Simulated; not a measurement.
Input:

Input:
```yaml
crystal:
  periodic: [false, false, false]
  atoms:
    - {symbol: Mn, position_ang: [-0.90752948, -0.76996349, -0.79065893]}
    - {symbol: O, position_ang: [0.15776527, 0.12803328, 0.13198749]}
    - {symbol: H, position_ang: [0.76466019, 0.63941893, 0.65759556]}
basis:
  gaussian:
    orbitals: def2-TZVP
hamiltonian:
  xc: b3lyp
  dispersion: d3bj
magnetization: {spin_polarized: true, initial_magnetization: 6}
relax: {f_tol: 0.002, max_steps: 150}
```

Q: Predict the final energy.

A: -1226.89358 Eh (B3LYP-D3(BJ)/def2-TZVP). The basis has 82 functions.

The spin state was set by rule; other spins were not relaxed.
